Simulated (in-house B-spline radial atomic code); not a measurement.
A calculation on U5+: its settings, and results tabulated from the run. Level of theory: scalar-relativistic (X2C) TPSSh, spin-polarised, spherical fractional occupations, Fermi nucleus of rms radius 5.8571 fm; calculated with a radial B-spline atomic code at the basis-set limit.

Command:
```bash
python run_scf.py task.json out
```
Settings (nuclear radius in fm, mass in u):
```
Z                92
configuration    [Rn] 5f1
hamiltonian      x2c
method           tpssh
spin_polarised   True
nucleus          fermi
rms_radius       5.8571
atomic_mass      238.05079
speed_of_light   137.035999084
```

Output (hartree, bohr):
```
 radial grid: 70 intervals, B-splines of order 8, outer radius 33.6842 bohr

 iter        energy (Eh)    residual
    1      -27982.496708    1.58e-01
    2      -27982.504160    2.30e-03
    3      -27982.504232    7.17e-04
    4      -27982.504234    3.40e-04
    5      -27982.504234    2.40e-05
    6      -27982.504234    8.14e-06
    7      -27982.504234    2.69e-06
    8      -27982.504234    7.83e-07

 total energy                    -27982.50423
 kinetic                           34267.9371
 electron-nucleus                 -72062.3338
 Hartree                           10294.3867
 exact exchange                      -47.5845
 exchange-correlation               -434.9096

 orbital      occ     eigenvalue          <r>       <r^2>       <1/r>       r_max
 1s up      1.000     -4248.6448    0.0127123 0.000233596     141.635    0.007051
 1s down    1.000     -4248.6448    0.0127123 0.000233596     141.635    0.007051
 2s up      1.000      -796.4291    0.0562892  0.00382846     33.8929     0.04807
 2s down    1.000      -796.4291    0.0562892  0.00382846     33.8929     0.04807
 2p up      3.000      -667.6456    0.0525483   0.0034026     24.7774     0.04038
 2p down    3.000      -667.6456    0.0525482  0.00340259     24.7774     0.04038
 3s up      1.000      -203.1008     0.147125   0.0249353     11.9559      0.1368
 3s down    1.000      -203.0969     0.147124   0.0249348     11.9561      0.1368
 3p up      3.000      -167.0812      0.15082   0.0265166     9.58142      0.1388
 3p down    3.000      -167.0769     0.150818    0.026516     9.58157      0.1388
 3d up      5.000      -133.3908     0.138283   0.0223615     8.66148      0.1139
 3d down    5.000      -133.3872     0.138281   0.0223607     8.66162      0.1139
 4s up      1.000       -53.5478     0.320109    0.115799     5.01139      0.3051
 4s down    1.000       -53.5452     0.320119    0.115805      5.0111      0.3051
 4p up      3.000       -41.6722     0.343177    0.133897     4.18006      0.3244
 4p down    3.000       -41.6702     0.343185    0.133901     4.17986      0.3244
 4d up      5.000       -28.9918     0.357927    0.147511     3.71055      0.3288
 4d down    5.000       -28.9895     0.357927    0.147507     3.71043      0.3288
 5s up      1.000       -13.5643     0.668581    0.499421      2.1818      0.6353
 5s down    1.000       -13.5517     0.668196     0.49885     2.18357       0.635
 5p up      3.000        -9.8600     0.747366    0.626421     1.83294      0.7014
 5p down    3.000        -9.8413     0.746779    0.625469      1.8349       0.701
 4f up      7.000       -15.8957     0.354772    0.147377     3.35118      0.2858
 4f down    7.000       -15.8911     0.354761    0.147357     3.35113      0.2858
 5d up      5.000        -5.7366     0.876395    0.870811     1.51145      0.7941
 5d down    5.000        -5.7094     0.875612    0.869437     1.51343      0.7934
 6s up      1.000        -3.6818      1.42567     2.25893    0.946664       1.333
 6s down    1.000        -3.6573      1.42854     2.26815    0.944166       1.334
 6p up      3.000        -2.6832      1.67038     3.10484    0.778749       1.547
 6p down    3.000        -2.6639      1.67541     3.12346    0.775666        1.55
 5f up      1.000        -1.9993      1.26691     1.88615     1.02356       1.025
```

Run time, properties included: 1.2 s on 1 thread of Intel(R) Xeon(R) Platinum 8488C, on a shared host.

Caution: exact exchange at fractional occupations of open shells leaves self-interaction of up to several eV.

One-electron X2C: radii and densities carry no picture-change correction, so inner-shell <1/r> comes out high (for 1s by about 2 % at Z = 33, 5 % at 54, 10 % at 75, 30 % at 118) and <r> low.
